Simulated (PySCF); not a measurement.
HBN, doublet, geometry from GFN2-xTB.

PySCF was given this input:
```python
from pyscf import gto, scf, solvent

mol = gto.Mole()
mol.atom = '''
    B    -0.00000000   -0.00000000   -0.57858560
    N     0.00000000    0.00000000    0.65947354
    H    -0.00000000   -0.00000000   -1.72338677
'''
mol.basis = 'def2-svp'
mol.spin = 1
mol.verbose = 4
mol.build()

mf = scf.UHF(mol)
mf = mf.PCM()
mf.with_solvent.method = 'IEF-PCM'
mf.with_solvent.eps = 35.688
mf.with_solvent.vdw_scale = 1.4
mf.kernel()
```

What number of basis functions does HF/def2-SVP, IEF-PCM(acetonitrile) in PySCF give?

33

Estimate the total energy that HF/def2-SVP, IEF-PCM(acetonitrile) returns for this input.

-79.5684 Eh

What is the computed Mulliken (on the basis functions themselves) charges in atom order (HF/def2-SVP, IEF-PCM(acetonitrile))?

B1 0.14, N2 -0.16, H3 0.02

Predict the dipole moment from HF/def2-SVP, IEF-PCM(acetonitrile).

3.31 D

These values belong to the state on which the SCF converged, which isn't shown to be the lowest.
